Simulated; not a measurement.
Start from `[CH3][Al]([Cl])[I]` and change one atom or group to get `[CH3][AlH][Cl]`.

PBE0-D4/def2-TZVP geometries, multiplicity 1.

Elements past krypton have def2 core potentials.  Spin–orbit coupling is left out; it splits and shifts lone-pair levels of the heavy atoms by tenths of an eV.

| property | `[CH3][Al]([Cl])[I]` |
| --- | --- |
| HOMO–LUMO gap (PBE0/def2-TZVPP) / eV | 6.62 |
| size of the dipole moment (B3LYP/def2-TZVPP) / D | 1.83 |
| HOMO–LUMO gap (PBE/def2-TZVPP) / eV | 4.73 |
| size of the dipole moment (PBE/def2-TZVPP) / D | 1.80 |
| HOMO energy (PBE/def2-TZVPP) / eV | -6.67 |
| LUMO energy (PBE/def2-TZVPP) / eV | -1.94 |

Question: What does the change do to each property? (Best estimate.)

Answer: The calculation gave: 
| property | `[CH3][AlH][Cl]` | shift |
| --- | --- | --- |
| HOMO–LUMO gap (PBE0/def2-TZVPP) / eV | 7.09 | 0.47 |
| size of the dipole moment (B3LYP/def2-TZVPP) / D | 1.81 | -0.02 |
| HOMO–LUMO gap (PBE/def2-TZVPP) / eV | 5.02 | 0.29 |
| size of the dipole moment (PBE/def2-TZVPP) / D | 1.78 | -0.02 |
| HOMO energy (PBE/def2-TZVPP) / eV | -6.92 | -0.25 |
| LUMO energy (PBE/def2-TZVPP) / eV | -1.90 | 0.04 |

With PBE0 the HOMO falls by 0.39 eV and the LUMO rises by 0.07 eV, so the gap widens by about 0.46 eV. PBE moves the HOMO by -0.25 eV and ωB97M-V by -0.48 eV. Dipoles are sizes alone; their direction can turn.

B3LYP here is the variant with VWN-RPA as its local correlation; programs differ in this.

Positive LUMOs are unbound, so they and the gaps depend on the basis.

Wall times of runs on species here (7 atoms): PBE0-D4/def2-TZVPP single point (2 runs), 2.3 to 3.7 s each; B97M-V/def2-TZVPP single point (2 runs), 5.5 to 8 s each; wB97M-V/def2-TZVPP single point (2 runs), 7.5 to 14 s each; PBE0-D4/def2-TZVP relaxation (2 runs), 8 to 23 s each; PBE0-D4/def2-TZVP vibrational analysis (2 runs), 58 s to 2.1 min each. They ran on 2 threads (processor not recorded). The program was a development build.
